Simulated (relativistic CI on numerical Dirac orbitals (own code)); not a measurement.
Method of calculation: Dirac-Coulomb-Breit CI, separate exchange-only KLI orbitals for each configuration, QED by a radiative potential, unscaled Slater integrals (own radial code, finite nucleus).

Configuration list (outside the closed core [Ne]): 3s2 3p6 3d, 3s2 3p5 3d2, 3s 3p6 3d2, 3s2 3p6 4s, 3s2 3p6 4p, 3s2 3p6 4d, 3s2 3p5 3d 4s, 3s2 3p6 4f, 3s2 3p5 3d 4p, 3s2 3p5 3d 4d, 3s2 3p5 3d 4f, 3s 3p6 3d 4s, 3p6 3d2 4p, 3s 3p6 3d 4p, 3s2 3p6 5s, 3s2 3p6 5p, 3s 3p6 3d 4d, 3s2 3p6 5d, 3s 3p6 3d 4f, 3s2 3p6 5f, 3s2 3p6 5g, 3p6 3d3, 3p5 3d4, 3p5 3d3 4s, 3p6 3d2 4s, 3p5 3d2 4s2, 3p6 3d2 4d, 3p5 3d3 4d, 3p5 3d2 4s 4d. Double excitations out of closed p, d and f shells are left out; levels of such configurations are missing from the list, as are those of other unlisted configurations, and high levels can miss mixing partners. These lack a partner that the ground configuration has and come out too high: 3s2 3p5 3d 4p, 3s2 3p5 3d 4f.

At this charge energies of transitions that change n are usually good to better than 1 %, and those within a shell (Δn = 0) to a few per cent.

Outline of the computed level scheme of Th LXXII. Lowest level of each configuration: 3s2 3p6 3d 2D_3/2 at 0.00 eV; 3s2 3p5 3d2 4D°_3/2 at 329.01 eV; 3s 3p6 3d2 4F_3/2 at 1535.92 eV.

Some strong electric-dipole decays among the lowest 45 levels: 3s2 3p5 3d2 2D°_3/2 → 3s2 3p6 3d 2D_3/2 (2.8e+13 s⁻¹); 3s 3p6 3d2 4P_1/2 → 3s2 3p5 3d2 2P°_3/2 (2.4e+13 s⁻¹); 3s2 3p5 3d2 2P°_3/2 → 3s2 3p6 3d 2D_5/2 (1.8e+13 s⁻¹); 3s2 3p5 3d2 2D°_5/2 → 3s2 3p6 3d 2D_5/2 (1.8e+13 s⁻¹); 3s 3p6 3d2 4F_5/2 → 3s2 3p5 3d2 2G°_7/2 (1.7e+13 s⁻¹); 3s2 3p5 3d2 2F°_7/2 → 3s2 3p6 3d 2D_5/2 (1.6e+13 s⁻¹); 3s2 3p5 3d2 2P°_1/2 → 3s2 3p6 3d 2D_3/2 (1.4e+13 s⁻¹); 3s 3p6 3d2 4F_3/2 → 3s2 3p5 3d2 4D°_3/2 (9.6e+12 s⁻¹).

LS names give the leading component of a level, which can be under half, so a name can repeat, a term be missing and a line seem to break the LS rules.

Run time: the calculation behind this took 3.2 s of wall time on one thread of Arm Neoverse V2. The host was shared with other jobs.
